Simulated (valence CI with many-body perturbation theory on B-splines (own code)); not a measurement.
## Cf LXVI: electric-dipole lines

Level of theory: configuration interaction combined with many-body perturbation theory (CI+MBPT): five valence electrons over a frozen Dirac-Fock core [Ar] 3d10, radial functions for each j: 9 s, 9 p, 8 d, 6 f, 3 g, 1 h, with the one-electron correlation potential Σ1, the two-electron term Σ2, the three-electron term Σ3, Breit, model QED; selected CI, second order for the rest (own B-spline code, finite nucleus).

No measured spectrum was set against this ion. As an estimate, large intervals hold to a few tenths of a per cent, small ones and those within an open d or f shell to about a per cent. Among the levels kept, up to 520 cm⁻¹ of a level comes from second order outside the variational space, and about a tenth of that is noise between levels of different J, which matters for small intervals.

Lines 1 to 50 of 216 in falling wavelength, among levels below 1050.2 eV, chosen from the strongest by gf and those to the six lowest levels. Wavelengths and rates use the calculated energies. Electric multipoles are in the length gauge, E1 and E2 with the static RPA response of the core. Weak lines are less certain than strong ones. Lines between different terms over intervals too small for the method are left out, as are lines whose strength nearly cancels. The highest levels of a list are the least certain.

Levels are named by their leading jj configuration (3d3/2^4 stands for four electrons in 3d with j = 3/2), which in mixed levels can hold well under half, so a name can repeat and another be missing. Letters in brackets count levels of one name in rising energy.

| λ vac (Å) | Upper | Lower | A (s⁻¹) | S (a.u.) with core polarisation | S without |
| --- | --- | --- | --- | --- | --- |
| 141.3 | (4s^2 4p1/2 4p3/2^2) J=3/2 | (4s^2 4p1/2^2 4d5/2) J=5/2 | 1.62e+06 | 9.01e-06 | 9.60e-06 |
| 129.9 | (4s^2 4p1/2 4p3/2^2) J=5/2 | (4s^2 4p1/2^2 4d5/2) J=5/2 | 5.42e+06 | 3.52e-05 | 3.73e-05 |
| 93.27 | (4s 4p1/2^2 4p3/2 4d3/2) J=5/2 [a] | (4s^2 4p1/2 4p3/2 4d3/2) J=3/2 [b] | 7.27e+09 | 1.75e-02 | 1.84e-02 |
| 85.72 | (4s 4p1/2^2 4p3/2 4d3/2) J=7/2 | (4s^2 4p1/2 4p3/2 4d3/2) J=5/2 [b] | 1.91e+10 | 4.76e-02 | 5.01e-02 |
| 80.61 | (4s 4p1/2^2 4p3/2 4d3/2) J=3/2 [b] | (4s^2 4p1/2 4p3/2 4d3/2) J=1/2 [b] | 7.42e+09 | 7.67e-03 | 8.06e-03 |
| 80.05 | (4s 4p1/2^2 4p3/2 4d3/2) J=3/2 [b] | (4s^2 4p1/2 4p3/2 4d3/2) J=3/2 [b] | 1.73e+10 | 1.75e-02 | 1.84e-02 |
| 79.38 | (4s 4p1/2^2 4p3/2 4d5/2) J=9/2 | (4s^2 4p1/2 4p3/2 4d5/2) J=9/2 | 2.14e+10 | 5.28e-02 | 5.55e-02 |
| 79.05 | (4s 4p1/2^2 4p3/2 4d5/2) J=7/2 [a] | (4s^2 4p1/2 4p3/2 4d5/2) J=7/2 [b] | 1.35e+10 | 2.63e-02 | 2.76e-02 |
| 78.15 | (4s 4p1/2^2 4p3/2 4d3/2) J=5/2 [a] | (4s^2 4p1/2 4p3/2 4d3/2) J=7/2 | 6.30e+09 | 8.91e-03 | 9.38e-03 |
| 77.86 | (4s 4p1/2^2 4p3/2 4d5/2) J=7/2 [a] | (4s^2 4p1/2 4p3/2 4d5/2) J=5/2 [b] | 1.90e+10 | 3.53e-02 | 3.72e-02 |
| 77.21 | (4s 4p1/2^2 4p3/2^2) J=5/2 | (4s^2 4p1/2 4p3/2^2) J=5/2 | 2.41e+10 | 3.28e-02 | 3.46e-02 |
| 76.38 | (4s 4p1/2^2 4p3/2 4d3/2) J=1/2 [b] | (4s^2 4p1/2 4p3/2 4d3/2) J=1/2 [b] | 2.45e+10 | 1.08e-02 | 1.13e-02 |
| 75.05 | (4s 4p1/2^2 4p3/2 4d5/2) J=9/2 | (4s^2 4p1/2 4p3/2 4d5/2) J=7/2 [a] | 3.95e+10 | 8.25e-02 | 8.68e-02 |
| 74.89 | (4s 4p1/2^2 4p3/2 4d3/2) J=5/2 [a] | (4s^2 4p1/2 4p3/2 4d3/2) J=3/2 [a] | 9.67e+09 | 1.20e-02 | 1.27e-02 |
| 74.67 | (4s 4p1/2^2 4p3/2 4d5/2) J=5/2 [a] | (4s^2 4p1/2 4p3/2 4d5/2) J=5/2 [a] | 3.04e+10 | 3.75e-02 | 3.95e-02 |
| 74.65 | (4s 4p1/2^2 4p3/2 4d3/2) J=5/2 [b] | (4s^2 4p1/2 4p3/2 4d3/2) J=5/2 [b] | 1.86e+10 | 2.29e-02 | 2.41e-02 |
| 74.50 | (4s 4p1/2^2 4p3/2 4d3/2) J=3/2 [a] | (4s^2 4p1/2 4p3/2 4d3/2) J=3/2 [a] | 2.35e+10 | 1.92e-02 | 2.02e-02 |
| 74.34 | (4s 4p1/2^2 4p3/2 4d5/2) J=7/2 [b] | (4s^2 4p1/2 4p3/2 4d5/2) J=7/2 [b] | 1.11e+10 | 1.80e-02 | 1.89e-02 |
| 74.32 | (4s 4p1/2^2 4p3/2 4d3/2) J=7/2 | (4s^2 4p1/2 4p3/2 4d3/2) J=7/2 | 3.09e+10 | 5.01e-02 | 5.27e-02 |
| 74.28 | (4s 4p1/2^2 4p3/2 4d3/2) J=1/2 [a] | (4s^2 4p1/2 4p3/2 4d3/2) J=1/2 [a] | 3.60e+10 | 1.46e-02 | 1.53e-02 |
| 74.27 | (4s 4p1/2^2 4p3/2 4d3/2) J=1/2 [a] | (4s^2 4p1/2 4p3/2 4d3/2) J=3/2 [a] | 1.59e+10 | 6.45e-03 | 6.78e-03 |
| 74.26 | (4s 4p1/2^2 4p3/2 4d3/2) J=5/2 [a] | (4s^2 4p1/2 4p3/2 4d3/2) J=5/2 [a] | 3.00e+10 | 3.63e-02 | 3.82e-02 |
| 73.87 | (4s 4p1/2^2 4p3/2 4d3/2) J=3/2 [a] | (4s^2 4p1/2 4p3/2 4d3/2) J=5/2 [a] | 2.51e+10 | 1.99e-02 | 2.10e-02 |
| 73.68 | (4s 4p1/2^2 4p3/2^2) J=5/2 | (4s^2 4p1/2 4p3/2^2) J=3/2 | 3.42e+10 | 4.05e-02 | 4.27e-02 |
| 73.55 | (4s 4p1/2 4p3/2^3) J=5/2 | (4s^2 4p3/2^3) J=3/2 | 3.90e+10 | 4.60e-02 | 4.84e-02 |
| 73.40 | (4s 4p1/2^2 4p3/2 4d5/2) J=5/2 [a] | (4s^2 4p1/2 4p3/2 4d5/2) J=3/2 [a] | 3.90e+10 | 4.57e-02 | 4.81e-02 |
| 73.28 | (4s 4p1/2^2 4p3/2 4d5/2) J=7/2 [b] | (4s^2 4p1/2 4p3/2 4d5/2) J=5/2 [b] | 1.79e+10 | 2.78e-02 | 2.92e-02 |
| 72.63 | (4s 4p1/2^2 4p3/2 4d5/2) J=1/2 | (4s^2 4p1/2 4p3/2 4d5/2) J=3/2 [b] | 6.43e+10 | 2.43e-02 | 2.56e-02 |
| 71.98 | (4s 4p1/2^2 4p3/2 4d5/2) J=3/2 [b] | (4s^2 4p1/2 4p3/2 4d5/2) J=1/2 | 3.43e+10 | 2.53e-02 | 2.66e-02 |
| 71.60 | (4s 4p1/2^2 4p3/2^2) J=1/2 | (4s^2 4p1/2 4p3/2^2) J=1/2 | 7.75e+10 | 2.81e-02 | 2.95e-02 |
| 71.16 | (4s 4p1/2^2 4p3/2 4d5/2) J=3/2 [b] | (4s^2 4p1/2 4p3/2 4d5/2) J=3/2 [b] | 4.59e+10 | 3.26e-02 | 3.43e-02 |
| 70.93 | (4s 4p1/2^2 4p3/2 4d5/2) J=3/2 [a] | (4s^2 4p1/2 4p3/2 4d5/2) J=5/2 [a] | 5.37e+10 | 3.78e-02 | 3.97e-02 |
| 70.83 | (4s 4p1/2^2 4p3/2^2) J=3/2 | (4s^2 4p1/2 4p3/2^2) J=1/2 | 7.63e+07 | 5.35e-05 | 5.56e-05 |
| 70.79 | (4s 4p1/2^2 4p3/2 4d3/2) J=7/2 | (4s^2 4p1/2 4p3/2 4d3/2) J=5/2 [a] | 6.81e+09 | 9.54e-03 | 1.00e-02 |
| 69.78 | (4s 4p1/2^2 4p3/2 4d5/2) J=3/2 [a] | (4s^2 4p1/2 4p3/2 4d5/2) J=3/2 [a] | 1.52e+10 | 1.02e-02 | 1.07e-02 |
| 69.77 | (4s 4p1/2^2 4p3/2 4d5/2) J=7/2 [a] | (4s^2 4p1/2 4p3/2 4d5/2) J=9/2 | 2.49e+10 | 3.34e-02 | 3.51e-02 |
| 68.24 | (4s 4p1/2^2 4p3/2 4d5/2) J=5/2 [b] | (4s^2 4p1/2 4p3/2 4d5/2) J=7/2 [b] | 7.91e+10 | 7.45e-02 | 7.83e-02 |
| 67.35 | (4s 4p1/2^2 4p3/2 4d5/2) J=5/2 [b] | (4s^2 4p1/2 4p3/2 4d5/2) J=5/2 [b] | 2.80e+10 | 2.53e-02 | 2.66e-02 |
| 66.86 | (4s 4p1/2^2 4p3/2^2) J=3/2 | (4s^2 4p1/2 4p3/2^2) J=5/2 | 9.08e+10 | 5.36e-02 | 5.63e-02 |
| 66.53 | (4s^2 4p1/2 4p3/2^2) J=3/2 | (4s^2 4p1/2^2 4d3/2) J=3/2 | 8.47e+04 | 4.92e-08 | 5.86e-08 |
| 66.41 | (4s 4p1/2^2 4p3/2 4d5/2) J=7/2 [a] | (4s^2 4p1/2 4p3/2 4d5/2) J=7/2 [a] | 1.16e+10 | 1.34e-02 | 1.41e-02 |
| 66.13 | (4s 4p1/2^2 4p3/2 4d3/2) J=3/2 [b] | (4s^2 4p1/2 4p3/2 4d3/2) J=1/2 [a] | 1.39e+10 | 7.95e-03 | 8.35e-03 |
| 66.07 | (4s 4p1/2^2 4p3/2 4d5/2) J=7/2 [b] | (4s^2 4p1/2 4p3/2 4d5/2) J=9/2 | 6.02e+10 | 6.85e-02 | 7.20e-02 |
| 65.85 | (4s 4p1/2^2 4p3/2 4d3/2) J=5/2 [b] | (4s^2 4p1/2 4p3/2 4d3/2) J=7/2 | 8.70e+10 | 7.35e-02 | 7.73e-02 |
| 65.63 | (4s 4p1/2^2 4p3/2 4d3/2) J=3/2 [b] | (4s^2 4p1/2 4p3/2 4d3/2) J=5/2 [a] | 4.79e+10 | 2.67e-02 | 2.81e-02 |
| 64.82 | (4s 4p1/2^2 4p3/2^2) J=1/2 | (4s^2 4p1/2 4p3/2^2) J=3/2 | 4.75e+08 | 1.28e-04 | 1.33e-04 |
| 64.19 | (4s 4p1/2^2 4p3/2^2) J=3/2 | (4s^2 4p1/2 4p3/2^2) J=3/2 | 3.01e+10 | 1.57e-02 | 1.65e-02 |
| 63.89 | (4s^2 4p1/2 4p3/2^2) J=5/2 | (4s^2 4p1/2^2 4d3/2) J=3/2 | 3.90e+07 | 3.01e-05 | 3.19e-05 |
| 63.75 | (4s 4p1/2^2 4p3/2 4d5/2) J=3/2 [b] | (4s^2 4p1/2 4p3/2 4d5/2) J=5/2 [a] | 1.84e+10 | 9.41e-03 | 9.88e-03 |
| 63.52 | (4s 4p1/2^2 4p3/2 4d3/2) J=5/2 [b] | (4s^2 4p1/2 4p3/2 4d3/2) J=3/2 [a] | 7.78e+09 | 5.91e-03 | 6.19e-03 |

Time and hardware: the calculation behind this needed 3.5 min (wall time) on one thread of Arm Neoverse V2. The host was shared, so the time is rough.
